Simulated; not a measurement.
# Nudged elastic band run: C$_{2}$H$_{4}$Si$_{2}$

Input:

```yaml
crystal:
  periodic: [false, false, false]
  atoms:
    - { symbol: Si, position_ang: [-0.942779, 1.508303, -0.904282] }
    - { symbol: C, position_ang: [0.377248, 0.966161, 0.24838] }
    - { symbol: C, position_ang: [1.191186, 0.037493, 0.714321] }
    - { symbol: Si, position_ang: [-0.07949, -0.852467, -0.338015] }
    - { symbol: H, position_ang: [-1.995705, 1.464551, 0.218344] }
    - { symbol: H, position_ang: [2.11491, -0.040603, 1.285748] }
    - { symbol: H, position_ang: [0.459099, -1.44029, -1.597435] }
    - { symbol: H, position_ang: [-1.124459, -1.643138, 0.372952] }
magnetization:
  spin_polarized: true
basis:
  gaussian: { orbitals: "6-31G*" }
hamiltonian:
  xc: pbe
neb:
  order_check: false
  images: 5
  f_tol: 0.05
  max_iterations: 60
  final_atoms:
    - { symbol: Si, position_ang: [-0.30289774, 1.29609592, -0.6176761] }
    - { symbol: C, position_ang: [1.04970057, 0.86534389, 0.79475809] }
    - { symbol: C, position_ang: [0.57655645, -0.33891893, 0.72637448] }
    - { symbol: Si, position_ang: [-0.39974761, -1.07836403, -0.64561552] }
    - { symbol: H, position_ang: [-1.56847861, 1.51053228, 0.22878915] }
    - { symbol: H, position_ang: [1.78969615, 1.45791058, 1.32840306] }
    - { symbol: H, position_ang: [-1.61866271, -1.84854137, -0.24617772] }
    - { symbol: H, position_ang: [0.47384349, -1.86404833, -1.56884245] }
  initial_path:
    images:
      - { positions_ang: [[-0.942779, 1.508303, -0.904282], [0.377248, 0.966161, 0.24838], [1.191186, 0.037493, 0.714321], [-0.07949, -0.852467, -0.338015], [-1.995705, 1.464551, 0.218344], [2.11491, -0.040603, 1.285748], [0.459099, -1.44029, -1.597435], [-1.124459, -1.643138, 0.372952]] }
      - { positions_ang: [[-0.89800489, 1.81917544, -0.5953465], [0.11983319, 0.90573176, 0.17470568], [1.04468205, 0.01893146, 0.49849942], [0.19621349, -1.14713506, -0.35761915], [-1.89279762, 2.16689785, 0.22829582], [1.36744962, -0.02729377, 1.22963951], [0.17368966, -1.78176632, -1.37122436], [-0.11105549, -1.95453136, 0.19306257]] }
      - { positions_ang: [[-0.85323077, 2.13004788, -0.286411], [-0.13758162, 0.84530252, 0.10103137], [0.8981781, 0.00036992, 0.28267785], [0.47191697, -1.44180311, -0.37722329], [-1.78989025, 2.8692447, 0.23824763], [0.61998923, -0.01398455, 1.17353102], [-0.11171968, -2.12324264, -1.14501373], [0.90234802, -2.26592472, 0.01317315]] }
      - { positions_ang: [[-0.80845666, 2.44092032, 0.02252451], [-0.39499644, 0.78487327, 0.02735705], [0.75167414, -0.01819163, 0.06685627], [0.74762046, -1.73647117, -0.39682744], [-1.68698287, 3.57159156, 0.24819945], [-0.12747115, -0.00067532, 1.11742253], [-0.39712901, -2.46471896, -0.91880309], [1.91575152, -2.57731808, -0.16671628]] }
      - { positions_ang: [[-0.63993702, 2.05931219, -0.1908757], [0.08656923, 0.81169681, 0.2831574], [0.69330158, -0.12510073, 0.28669567], [0.36516444, -1.51710212, -0.4797568], [-1.64748145, 2.8845718, 0.24172935], [0.51158462, 0.48551998, 1.18774937], [-0.80430691, -2.25932643, -0.69459464], [1.43511551, -2.3395615, -0.63409167]] }
      - { positions_ang: [[-0.47141738, 1.67770405, -0.4042759], [0.5681349, 0.83852035, 0.53895775], [0.63492901, -0.23200983, 0.50653508], [-0.01729158, -1.29773308, -0.56268616], [-1.60798003, 2.19755204, 0.23525925], [1.15064039, 0.97171528, 1.25807622], [-1.21148481, -2.0539339, -0.47038618], [0.9544795, -2.10180492, -1.10146706]] }
      - { positions_ang: [[-0.30289774, 1.29609592, -0.6176761], [1.04970057, 0.86534389, 0.79475809], [0.57655645, -0.33891893, 0.72637448], [-0.39974761, -1.07836403, -0.64561552], [-1.56847861, 1.51053228, 0.22878915], [1.78969615, 1.45791058, 1.32840306], [-1.61866271, -1.84854137, -0.24617772], [0.47384349, -1.86404833, -1.56884245]] }
```

Run as:

```bash
$ dft run input.yaml --threads 2 --pin off --max-ram 3072MiB --backend cpu --events-out ev --progress --plain --runs-dir out
```

Output, in part (warnings, iteration lines, the closing report on the highest movable image, with atoms numbered from 0):

```
NEB end point (image 0): max|allowed force component| = 1.345e-2 eV/Å (the criterion of neb.relax_end_points is 1.000e-2)
NEB end point (image 6): max|allowed force component| = 1.520e-2 eV/Å (the criterion of neb.relax_end_points is 1.000e-2)
NEB iter   1: max|band force component| = 2.867e1 eV/Å  barrier→ = 12.8169 eV  barrier← = 12.7968 eV  Δτ_max = 0.1987 Å  (986 SCF iters)
NEB iter   2: max|band force component| = 8.032e0 eV/Å  barrier→ = 5.7978 eV  barrier← = 5.7777 eV  Δτ_max = 0.1972 Å  (268 SCF iters)
NEB iter   3: max|band force component| = 3.766e0 eV/Å  barrier→ = 4.1794 eV  barrier← = 4.1594 eV  Δτ_max = 0.1966 Å  (238 SCF iters)
NEB iter   4: max|band force component| = 2.574e0 eV/Å  barrier→ = 3.5376 eV  barrier← = 3.5176 eV  Δτ_max = 0.2000 Å  (234 SCF iters)
NEB iter   5: max|band force component| = 2.732e0 eV/Å  barrier→ = 3.0635 eV  barrier← = 3.0435 eV  Δτ_max = 0.2000 Å  (317 SCF iters)
NEB iter   6: max|band force component| = 2.594e0 eV/Å  barrier→ = 2.3436 eV  barrier← = 2.3236 eV  Δτ_max = 0.2000 Å  (284 SCF iters)
NEB iter   7: max|band force component| = 2.386e0 eV/Å  barrier→ = 2.1075 eV  barrier← = 2.0874 eV  Δτ_max = 0.2000 Å  (240 SCF iters)
NEB iter   8: max|band force component| = 2.211e0 eV/Å  barrier→ = 2.0391 eV  barrier← = 2.0190 eV  Δτ_max = 0.1920 Å  (210 SCF iters)
NEB iter   9: max|band force component| = 1.201e0 eV/Å  barrier→ = 2.0201 eV  barrier← = 2.0000 eV  Δτ_max = 0.2000 Å  (212 SCF iters)
NEB iter  10: max|band force component| = 7.656e-1 eV/Å  barrier→ = 1.9376 eV  barrier← = 1.9175 eV  Δτ_max = 0.2000 Å  (202 SCF iters)
NEB iter  11: max|band force component| = 1.061e0 eV/Å  barrier→ = 1.8953 eV  barrier← = 1.8752 eV  Δτ_max = 0.1005 Å  (206 SCF iters)
NEB iter  12: max|band force component| = 9.354e-1 eV/Å  barrier→ = 1.8767 eV  barrier← = 1.8566 eV  Δτ_max = 0.2000 Å  (193 SCF iters)
NEB iter  13: max|band force component| = 1.344e0 eV/Å  barrier→ = 1.8332 eV  barrier← = 1.8131 eV  Δτ_max = 0.1018 Å  (205 SCF iters)
NEB iter  14: max|band force component| = 7.671e-1 eV/Å  barrier→ = 1.7935 eV  barrier← = 1.7735 eV  Δτ_max = 0.1005 Å  (189 SCF iters)
NEB iter  15: max|band force component| = 7.149e-1 eV/Å  barrier→ = 1.7202 eV  barrier← = 1.7001 eV  Δτ_max = 0.1002 Å  (201 SCF iters)
NEB iter  16: max|band force component| = 8.224e-1 eV/Å  barrier→ = 1.5925 eV  barrier← = 1.5724 eV  Δτ_max = 0.2000 Å  (274 SCF iters)
NEB iter  17: max|band force component| = 1.075e0 eV/Å  barrier→ = 1.4633 eV  barrier← = 1.4432 eV  Δτ_max = 0.1005 Å  (205 SCF iters)
NEB iter  18: max|band force component| = 5.567e-1 eV/Å  barrier→ = 1.4663 eV  barrier← = 1.4462 eV  Δτ_max = 0.1004 Å  (188 SCF iters)
NEB iter  19: max|band force component| = 1.329e0 eV/Å  barrier→ = 1.4968 eV  barrier← = 1.4767 eV  CI = image 5  Δτ_max = 0.1044 Å  (183 SCF iters)
NEB iter  20: max|band force component| = 1.947e0 eV/Å  barrier→ = 1.4544 eV  barrier← = 1.4343 eV  CI = image 5  Δτ_max = 0.2000 Å  (189 SCF iters)
NEB iter  21: max|band force component| = 2.904e0 eV/Å  barrier→ = 1.4804 eV  barrier← = 1.4603 eV  CI = image 5  Δτ_max = 0.2000 Å  (193 SCF iters)
NEB iter  22: max|band force component| = 3.951e0 eV/Å  barrier→ = 1.8161 eV  barrier← = 1.7961 eV  CI = image 5  Δτ_max = 0.1995 Å  (187 SCF iters)
NEB iter  23: max|band force component| = 4.615e0 eV/Å  barrier→ = 2.6240 eV  barrier← = 2.6039 eV  CI = image 5  Δτ_max = 0.1944 Å  (195 SCF iters)
NEB iter  24: max|band force component| = 3.530e0 eV/Å  barrier→ = 2.9949 eV  barrier← = 2.9749 eV  CI = image 5  Δτ_max = 0.2000 Å  (196 SCF iters)
NEB iter  25: max|band force component| = 2.818e0 eV/Å  barrier→ = 2.8473 eV  barrier← = 2.8272 eV  CI = image 5  Δτ_max = 0.2000 Å  (187 SCF iters)
NEB iter  26: max|band force component| = 2.546e0 eV/Å  barrier→ = 2.6385 eV  barrier← = 2.6184 eV  CI = image 5  Δτ_max = 0.2000 Å  (190 SCF iters)
NEB iter  27: max|band force component| = 1.860e0 eV/Å  barrier→ = 2.5896 eV  barrier← = 2.5695 eV  CI = image 5  Δτ_max = 0.2000 Å  (199 SCF iters)
NEB iter  28: max|band force component| = 1.174e0 eV/Å  barrier→ = 2.4261 eV  barrier← = 2.4060 eV  CI = image 5  Δτ_max = 0.1930 Å  (203 SCF iters)
NEB iter  29: max|band force component| = 1.293e0 eV/Å  barrier→ = 2.3388 eV  barrier← = 2.3187 eV  CI = image 5  Δτ_max = 0.0998 Å  (199 SCF iters)
NEB iter  30: max|band force component| = 4.196e-1 eV/Å  barrier→ = 2.2979 eV  barrier← = 2.2778 eV  CI = image 5  Δτ_max = 0.1044 Å  (188 SCF iters)
NEB iter  31: max|band force component| = 2.305e-1 eV/Å  barrier→ = 2.2830 eV  barrier← = 2.2630 eV  CI = image 5  Δτ_max = 0.0662 Å  (191 SCF iters)
NEB iter  32: max|band force component| = 1.512e-1 eV/Å  barrier→ = 2.2760 eV  barrier← = 2.2559 eV  CI = image 5  Δτ_max = 0.0350 Å  (190 SCF iters)
NEB iter  33: max|band force component| = 8.166e-2 eV/Å  barrier→ = 2.2728 eV  barrier← = 2.2527 eV  CI = image 5  Δτ_max = 0.0423 Å  (180 SCF iters)
NEB iter  34: max|band force component| = 7.214e-2 eV/Å  barrier→ = 2.2726 eV  barrier← = 2.2525 eV  CI = image 5  Δτ_max = 0.0206 Å  (184 SCF iters)
NEB iter  35: max|band force component| = 2.898e-2 eV/Å  barrier→ = 2.2720 eV  barrier← = 2.2519 eV  CI = image 5  Δτ_max = 0.0000 Å  (459 SCF iters)
Total energy: -17877.05067630 eV, -656.9694948539 hartree
Atom 0 at    -0.329319     1.429971    -0.836823 Å, force     0.004146     0.001066     0.011849 eV/Å
Atom 1 at     1.153736     1.279400     0.702718 Å, force     0.004436     0.008040     0.020599 eV/Å
Atom 2 at     0.825711     0.019320     0.517725 Å, force    -0.025093     0.002241    -0.000413 eV/Å
Atom 3 at    -0.204621    -0.983765    -0.701238 Å, force     0.005235    -0.012073    -0.001091 eV/Å
Atom 4 at    -1.564151     1.336734     0.083290 Å, force     0.004787     0.000542    -0.001313 eV/Å
Atom 5 at     0.678329     0.607915     1.684785 Å, force     0.008323     0.003592    -0.031872 eV/Å
Atom 6 at    -1.255379    -1.780598     0.013349 Å, force    -0.001867    -0.004215     0.002258 eV/Å
Atom 7 at     0.695704    -1.908967    -1.463793 Å, force     0.000033     0.000807    -0.000016 eV/Å
Dipole moment:    -0.241897    -0.471933     0.099496 e Å
```

It converged. The profile has 2 maxima (images 2, 5) with wells between them (image 4): this band takes more than one step, which may be the mechanism or a detour left from its start path. Neighbouring images differ by up to 2.3 eV, so the band resolves the path poorly. A vibrational analysis at the climbing image gives one clearly imaginary mode, 990i cm⁻¹: a first-order saddle point. The orbitals stay closed-shell, which can raise the energy where a bond breaks towards radicals; this wasn't checked here.

Final band (atoms are numbered from 1 in the order of the input):

```
image  path coordinate (Å)  energy (eV)  C2–Si4 (Å)  C3–H6 (Å)  C2–H6 (Å)
    0                 0.00         0.00        1.96       1.09       2.26
    1                 1.84         0.85        2.01       1.09       2.24
    2                 3.69         1.36        2.76       1.10       2.16
    3                 5.53         0.98        2.04       1.09       2.23
    4                 7.38         0.01        1.97       1.09       2.25
    5                 9.22         2.27        2.99       1.32       1.28
    6                10.82         0.02        2.82       2.25       1.09
```

The run took 2.6 min on 2 threads of AMD EPYC 9R45 96-Core Processor (Zen 5) (shared host), peak memory 0.2 GiB.
